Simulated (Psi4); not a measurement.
The aim was a calculation of silver atom (Ag), doublet (core potentials on Ag) with Psi4 with MN15/def2-SVP.

Here is a job for Psi4.
```
memory 2 GB

molecule mol {
0 4
  Ag    0.000000    0.000000    0.000000
}

set basis def2-svp
set reference uks

energy('mn15')
print_variables()
```

What the program printed (banner, timings and long lists left out):

```
   => Loading Basis Set <=

    Name: DEF2-SVP
    Role: ORBITAL
    Keyword: BASIS

    !!!  WARNING: ECP capability is in beta. Please check occupations closely.  !!!

         ---------------------------------------------------------
                                   SCF
               by Justin Turney, Rob Parrish, Andy Simmonett
                          and Daniel G. A. Smith
                              UKS Reference
         ---------------------------------------------------------

  ==> Geometry <==

    Molecular point group: d2h
    Geometry (in Angstrom), charge = 0, multiplicity = 4:

       Center              X                  Y                   Z               Mass
    ------------   -----------------  -----------------  -----------------  -----------------
         AG           0.000000000000     0.000000000000     0.000000000000   106.905091600000

  Running in d2h symmetry.

  Rotational constants: A = ************  B = ************  C = ************ [cm^-1]
  Rotational constants: A = ************  B = ************  C = ************ [MHz]
  Nuclear repulsion =    0.000000000000000

  Charge       = 0
  Multiplicity = 4
  Electrons    = 19
  Nalpha       = 11
  Nbeta        = 8

  ==> Algorithm <==

  SCF Algorithm Type is DF.
  DIIS enabled.
  MOM disabled.
  Fractional occupation disabled.
  Guess Type is CORE.
  Energy threshold   = 1.00e-06
  Density threshold  = 1.00e-06
  Integral threshold = 1.00e-12

  ==> Primary Basis <==

  Basis Set: DEF2-SVP
    Blend: DEF2-SVP
    Number of shells: 11
    Number of basis functions: 31
    Number of Cartesian functions: 36
    Spherical Harmonics?: true
    Max angular momentum: 3

  Core potential: DEF2-SVP
    Number of shells: 4
    Number of ECP primitives: 14
    Number of ECP core electrons: 28
    Max angular momentum: 3

  ==> DFT Potential <==

   => LibXC <=

    Version 7.1.2
    S. Lehtola, C. Steigemann, M. J. T. Oliveira, and M. A. L. Marques,  SoftwareX 7, 1–5 (2018) (10.1016/j.softx.2017.11.002)

   => Composite Functional: MN15 <=

   MN15 Hybrid Meta-GGA Exchange-Correlation Functional

    H. S. Yu, X. He, S. L. Li, and D. G. Truhlar, Chem. Sci. 7, 5032-5051, 2016

    Deriv               =              1
    GGA                 =           TRUE
    Meta                =           TRUE

    Exchange Hybrid     =           TRUE
    MP2 Hybrid          =          FALSE

   => Exchange Functionals <=

    1.0000   XC_HYB_MGGA_X_MN15

   => Exact (HF) Exchange <=

[...]
   @S^2 Observed:                3.750490177E+00
   @S   Expected:                1.500000000E+00
   @S   Observed:                1.500000000E+00

    Orbital Energies [Eh]
    ---------------------

    Alpha Occupied:

[...]
    Alpha Virtual:

[...]
    Beta Occupied:

[...]
    Beta Virtual:

[...]
    Final Occupation by Irrep:
             Ag   B1g   B2g   B3g    Au   B1u   B2u   B3u
    DOCC [     2,    1,    1,    1,    0,    1,    1,    1 ]
    SOCC [     2,    0,    0,    0,    0,    0,    1,    0 ]
    NA   [     4,    1,    1,    1,    0,    1,    2,    1 ]
    NB   [     2,    1,    1,    1,    0,    1,    1,    1 ]

  @DF-UKS Final Energy:  -146.34866262552438

   => Energetics <=

    Nuclear Repulsion Energy =              0.0000000000000000
    One-Electron Energy =                -256.7451272353661693
    Two-Electron Energy =                 118.1819241197683681
    DFT Exchange-Correlation Energy =      -7.7854595099266035
    Empirical Dispersion Energy =           0.0000000000000000
    VV10 Nonlocal Energy =                  0.0000000000000000
    Total Energy =                       -146.3486626255243834

  UHF NO Occupations:
  HONO-2 :    3 Ag 1.0000000
  HONO-1 :    2B2u 1.0000000
  HONO-0 :    4 Ag 1.0000000
  LUNO+0 :    2B2g 0.0000971
  LUNO+1 :    5 Ag 0.0000971
  LUNO+2 :    3B2u 0.0000152
  LUNO+3 :    2B1u 0.0000132

Computation Completed

Properties will be evaluated at   0.000000,   0.000000,   0.000000 [a0]

Properties computed using the SCF density matrix

 Multipole Moments:

 ------------------------------------------------------------------------------------
     Multipole            Electronic (a.u.)      Nuclear  (a.u.)        Total (a.u.)
 ------------------------------------------------------------------------------------

 L = 1.  Multiply by 2.5417464519 to convert [e a0] to [Debye]
 Dipole X            :          0.0000000            0.0000000            0.0000000
 Dipole Y            :          0.0000000            0.0000000            0.0000000
 Dipole Z            :          0.0000000            0.0000000            0.0000000
 Magnitude           :                                                    0.0000000

 ------------------------------------------------------------------------------------

  Variable Map:
  ----------------------------------------------------------------------------
[...]
  Array Variable Map:
  ----------------------------------------------------------------------------
[...]
[...]
```

Question: Diagnose this run.

Answer: The multiplicity was typed as 4. The run ends without an error, but with the wrong result: -146.34866 Eh against -146.64008 Eh for the correct input (182.9 kcal/mol). Signs: <S^2> 3.75 in place of 0.75. Mend: 0 2.
```diff
 molecule mol {
-0 4
+0 2
```
